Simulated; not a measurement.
A geometry optimisation was started from the structure below. H8O3Si3 (intended: SMILES O[SiH2][Si@H](O)O[SiH3]), force-field geometry of the drawing.

```xyz
14

O     -1.3744     1.4276     1.4102
Si    -1.8558     0.2089     0.3022
Si    -0.0850    -0.4918    -0.8700
O     -0.5929    -1.7247    -1.9501
O      1.0937    -1.1439     0.2054
Si     2.1964     0.1276     0.5674
H     -0.9074     0.9373     2.1328
H     -2.4341    -0.9261     1.0371
H     -2.8607     0.7560    -0.6210
H      0.4380     0.6320    -1.6688
H     -1.1994    -1.2670    -2.5851
H      1.4883     1.2884     1.1290
H      3.1704    -0.3502     1.5596
H      2.9229     0.5258    -0.6487
```
Charge 0, spin multiplicity 1.

**Question.** Describe the outcome of relaxing it with B3LYP (VWN5)/def2-TZVP, restricted as run.

**Answer.** After 41 energy evaluations the energy has fallen by 0.90 eV and the intended bonds are there. The end point (C1): minimum.

Final geometry:
```xyz
14

O     -2.1078     1.5338     1.3819
Si    -2.2842     0.2117     0.3902
Si    -0.3309    -0.1721    -0.8694
O     -0.4837    -1.6773    -1.5325
O      0.9465    -0.0791     0.1647
Si     2.5585     0.0298     0.4440
H     -1.3667     1.5380     1.9933
H     -2.6085    -1.0130     1.1711
H     -3.4329     0.5325    -0.4873
H     -0.0743     0.8085    -1.9604
H      0.0428    -1.9091    -2.3023
H      2.7706     0.8193     1.6778
H      3.1339    -1.3232     0.6215
H      3.2365     0.7001    -0.6925
```

Another start of this set ends 0.040 eV lower at this level (same bonds; that end against this one: another conformation, O–Si–Si–O torsions 24/97° against 47/167°; C1). Bonds are judged by distance (1.2 times the sum of covalent radii, 1.32 for bridging hydrogen, 1.5 where pieces are held stiffly; atoms across a flat four-ring of two O, N, S or halogen bridges, and doubly bridged s-block atoms, are not joined).
